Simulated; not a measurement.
Values are calculated unless marked as measured or tabulated.
Pb2+, configuration [Hg].

Code: a radial shooting solver on a logarithmic mesh with Libxc functionals. Model: scalar-relativistic Kohn-Sham, PBE, spin-polarised, spherical densities, finite nucleus; Fermi nuclear charge, rms radius 5.5012 fm.

Energy parts (hartree):
total: -20875.3237
kinetic: 23577.4611
electron-nucleus: -52056.4311
Hartree: 7989.5311
exchange-correlation: -385.8848

Orbitals (lengths in bohr, moments of r in powers of bohr; r(90%) holds 90 % of the orbital's charge):
orbital,occ.,eigenvalue (hartree),r(90%)
1s,2,-3237.284,0.0294
2s,2,-579.5852,0.105
2p,6,-497.4545,0.100
3s,2,-139.6044,0.256
3p,6,-116.0397,0.264
3d,10,-91.94586,0.248
4s,2,-32.08307,0.550
4p,6,-24.35641,0.594
4d,10,-15.39511,0.641
5s,2,-5.90990,1.22
4f,14,-5.50178,0.720
5p,6,-3.77135,1.41
5d,10,-1.39112,1.95
6s,2,-1.00801,3.15
6p,0,-0.63123,4.05

The highest occupied level is 6s at -27.429 eV. The electron density at the nucleus is 2.956e+06 e/bohr^3 (large components only). The density falls to 0.001 e/bohr^3 at r = 3.68 bohr.

The calculation behind this took 0.34 s on one thread (processor not recorded).
